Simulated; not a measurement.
Two members of one family (SiC nanocrystals, H-capped), computed with an electronic-structure code in the gas phase. A negative affinity means that the extra electron isn't bound at that geometry and level; within about 0.2 eV of zero the sign isn't settled. Binding counts from free atoms in the multiplicity of their measured ground term, without zero-point energy. Sets without diffuse functions give affinities that are too small. A dash marks a value that wasn't run or was left out as unsound. The structures are stationary points that may keep the symmetry of their start. Remarks come from the PBE and PBE0 runs and from stability tests at other levels; not every state was tested. A HOMO above zero means that the electron is unbound at that level and held by the basis, or that self-interaction error raises the level; the energy of removing that electron tells which. HOMO above LUMO (over both spins in singlets and doublets, within one spin in higher multiplets; at PBE or PBE0), or a gap under 0.15 eV within one spin, warns that the state may not be the lowest or that an electron is smeared out.

First: C6H22Si6, cut from zinc blende, rod (singlet, charge 0, PBE-D4/def2-SVP geometry).

```csv
atom,x (Å),y (Å),z (Å)
Si1,1.6054,-1.9340,2.2246
Si2,0.4302,2.2059,0.8191
Si3,1.2847,-3.0085,-0.7555
Si4,0.1173,1.1594,-2.0895
Si5,-0.6304,-0.7376,0.3329
Si6,-1.8371,3.4186,-1.0328
C7,1.7883,-3.3977,1.0319
C8,0.4873,0.6663,-0.2922
C9,-0.1535,-1.2366,2.1006
C10,-1.2992,2.9768,0.7313
C11,-0.4616,-2.2709,-0.7714
C12,-1.6121,1.9278,-2.1848
H13,2.6004,-0.8619,1.8569
H14,1.9074,-2.3653,3.6385
H15,1.4492,3.2105,0.3418
H16,0.7823,1.8496,2.2431
H17,2.2581,-2.0160,-1.3430
H18,1.3446,-4.2546,-1.6033
H19,1.1383,2.1667,-2.5568
H20,0.2177,-0.0382,-3.0029
H21,-2.0639,-0.2589,0.3141
H22,-0.9876,4.5583,-1.5348
H23,-3.2751,3.8769,-1.0438
H24,2.8353,-3.7708,1.0544
H25,1.1474,-4.2289,1.4003
H26,1.5340,0.2829,-0.2676
H27,-0.2586,-0.3699,2.7874
H28,-0.8677,-2.0138,2.4506
H29,-1.3329,3.8898,1.3653
H30,-2.0323,2.2585,1.1603
H31,-0.7520,-2.0284,-1.8161
H32,-1.1753,-3.0442,-0.4101
H33,-1.8262,2.2368,-3.2311
H34,-2.3623,1.1515,-1.9174
```

```tsv
level	HOMO (eV)	LUMO (eV)	gap (eV)	vertical EA (eV)	binding per atom (eV)
PBE-D4/def2-SVP	-6.72	-0.42	6.30	–	3.83
PBE-D4/def2-TZVP	-6.77	-0.68	6.09	-0.82	3.82
r2SCAN-D4/def2-TZVP	-7.04	-0.36	6.68	–	3.81
PBE0-D4/def2-SVP	-7.95	0.36	8.31	–	3.81
PBE0-D4/def2-TZVP	-7.95	0.13	8.09	-1.16	3.80
```

Remarks: HOMO above zero (-1 doublet), gap within one spin near zero at PBE or PBE0 (-1 doublet).

Second: C8H24Si9, cut from zinc blende (singlet, charge 0, PBE-D4/def2-SVP geometry).

```xyz
41

C    -2.924    1.896   -0.962
C    -2.060   -0.644    1.371
C     2.219   -1.605   -1.712
C     0.538   -2.174    0.776
C    -0.407   -0.009   -1.225
C    -0.558    2.055    1.069
C     2.093    0.450    0.554
C     0.391   -0.079    3.091
Si   -1.852    0.844   -2.121
Si    0.721   -0.790   -2.548
Si   -0.994   -1.370   -0.022
Si   -1.965    3.015    0.231
Si   -1.134    0.726    2.301
Si    1.646   -2.981   -0.535
Si    3.228   -0.300   -0.770
Si    1.507   -0.881    1.784
Si    0.586    1.292   -0.244
H    -3.587    2.531   -1.590
H    -3.595    1.230   -0.378
H    -2.294   -1.465    2.085
H    -3.035   -0.284    0.980
H     2.859   -2.051   -2.507
H     0.181   -2.969    1.471
H     0.039    2.801    1.645
H     2.665    1.226    1.113
H     0.069   -0.846    3.830
H     0.979    0.680    3.653
H    -2.706   -0.200   -2.800
H    -1.285    1.745   -3.189
H    -0.057   -1.814   -3.338
H     1.187    0.280   -3.505
H    -1.773   -2.405   -0.799
H    -2.901    3.587    1.269
H    -1.380    4.167   -0.548
H    -2.017    1.354    3.353
H     0.878   -4.033   -1.298
H     2.835   -3.650    0.109
H     4.437   -0.934   -0.127
H     3.714    0.769   -1.717
H     2.699   -1.534    2.442
H     1.053    2.372   -1.194
```

Task: Estimate the same table for the second.

Result: 
```csv
level,HOMO (eV),LUMO (eV),gap (eV),vertical EA (eV),binding per atom (eV)
PBE-D4/def2-SVP,-6.38,-0.99,5.39,–,4.04
PBE-D4/def2-TZVP,-6.43,-1.28,5.16,-0.19,4.03
r2SCAN-D4/def2-TZVP,-6.68,-1.00,5.68,–,4.01
PBE0-D4/def2-SVP,-7.55,-0.22,7.33,–,4.02
PBE0-D4/def2-TZVP,-7.56,-0.48,7.08,-0.51,4.01
```

Remarks: HOMO above zero (-1 doublet).

Wall times with 34 to 41 atoms in the input: PBE-D4/def2-SVP single point (2 runs), 3.8 to 5.5 s each; PBE0-D4/def2-SVP single point (2 runs), 4 to 7.5 s each; r2SCAN-D4/def2-TZVP single point (2 runs), 8 to 8.5 s each; PBE-D4/def2-TZVP single point (7 runs), 4.5 to 15 s each; PBE-D4/def2-SVP relaxation (2 runs), 15 to 16 s each; PBE0-D4/def2-TZVP single point (8 runs), 6 to 24 s each. They ran on one NVIDIA H100 GPU, with 2 threads of AMD EPYC 7R13. Launch command of the longest: `dft run in.yaml --threads 2 --pin off --events-out ev --progress --plain --max-ram 22528MiB --backend cuda --devices 0, --max-vram 18GiB`. The times give a sense of scale, and aren't a controlled comparison. The hosts and some GPUs were shared with other jobs. The program was a development build.
